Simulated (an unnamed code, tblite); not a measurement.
# Redistribution: C2H3Cl + CH2ClI → C2H3I + CH2Cl2

Species: C2H3Cl `C=CCl`, singlet; CH2ClI (chloroiodomethane) `ClCI`, singlet; C2H3I (vinyl iodide) `C=CI`, singlet; CH2Cl2 (dichloromethane) `ClCCl`, singlet. The partners trade Cl for I; both sit on C, so the bond types are kept.

Shapes, held fixed at every level: PBE0-D4/def2-TZVP. Programs: unnamed code, tblite 0.8.0. The zero-point and thermal change to 298 K, harmonic and unscaled (PBE0-D4/def2-TZVP), is +0.2 kJ/mol.

| level | kind | ΔH(298 K) (kJ/mol) | less CCSD(T)/def2-TZVPP | core time (sum over the molecules) |
| --- | --- | --- | --- | --- |
| GFN2-xTB | semi-empirical | +10.9 | +8.3 | – |
| PBE-D4/def2-TZVPP | GGA | +6.1 | +3.5 | 17 s |
| r2SCAN-D4/def2-TZVPP | meta-GGA | +5.5 | +2.9 | 35 s |
| PBE0-D4/def2-TZVPP | global hybrid | +5.3 | +2.7 | 18 s |
| r2SCAN0-D4/def2-TZVPP | global hybrid | +4.9 | +2.3 | 34 s |
| MP2/def2-SVP | perturbation theory | +4.5 | +1.9 | – |
| CCSD(T)/def2-SVP | coupled cluster or CI | +4.1 | +1.5 | 12 s |
| CCSD/def2-SVP | coupled cluster or CI | +4.0 | +1.4 | – |
| CCSD(T)/def2-TZVPP | coupled cluster or CI | +2.6 | 0.0 | 2.6 min |

The highest level, CCSD(T)/def2-TZVPP, gives ΔH(298 K) = +2.6 kJ/mol; the levels span +2.6 to +10.9. That is about zero within the method's error. The column of differences is taken from that level and isn't an error. No measured value is set beside it here. For atoms past krypton def2 sets carry core potentials with scalar relativity. Outer-core shells of I are correlated in most correlated rows, in sets that cover them unevenly. Core time is wall time times threads, on shared x86 and Arm servers, and rough.

Time and hardware: 42 timed runs behind this, on 1 to 4 threads of various Arm Neoverse and Intel Xeon processors. Among them: PBE0-D4/def2-TZVP vibrational analysis in the unnamed code (4 runs, 5 to 6 atoms), 12 to 34 s each on 4 threads. The times give a sense of scale, and aren't a controlled comparison. The hosts were shared, so the times are rough. The unnamed code was a development build.
